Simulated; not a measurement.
A geometry optimisation was started from the structure below. [SH2]+, start shape: linear; pre-relaxed with frozen-core CCSD(T)/cc-pVDZ. The geometry shown is the pre-relaxed one.

```xyz
3

S      0.0000     0.0000     0.0000
H      0.0000     0.0000     1.3704
H      0.0000     0.0000    -1.3704
```
Charge +1, spin multiplicity 2.

Question: Does this structure survive relaxation with frozen-core full CI/cc-pVDZ, unrestricted, and what comes out?

Answer: After 2 energy evaluations the energy has fallen by 0.00 kcal/mol and the intended bonds are there, in a shape that is linear. The end point (D∞h): saddle of order 2, 1785i, 1135i cm⁻¹. The lowest imaginary mode moves mainly H2, H3. The symmetry of the start probably held the run here.
Displaced along the imaginary mode, the structure relaxes by a further 67.4 kcal/mol and now the bonds are those of the previous point, in a shape that is bent, 93° (now against before: sorted bond angles differing by up to 87°). The end point (C2v): minimum.

Final distances S1–H2 1.372 Å, S1–H3 1.372 Å; angles at S1 93°.

Full CI is exact only within this basis and frozen core, and gives the lowest state of the symmetry of its starting determinant. At the first point: This linear structure has bending modes that are not degenerate, as happens for one component of a Π or Δ state. At the first point: The multiplicity was held at 2; other spin states were not compared, and one may lie lower. Bonds are judged by distance (1.2 times the sum of covalent radii, 1.32 for bridging hydrogen, 1.5 where pieces are held stiffly; atoms across a flat four-ring of two O, N, S or halogen bridges, and doubly bridged s-block atoms, are not joined).
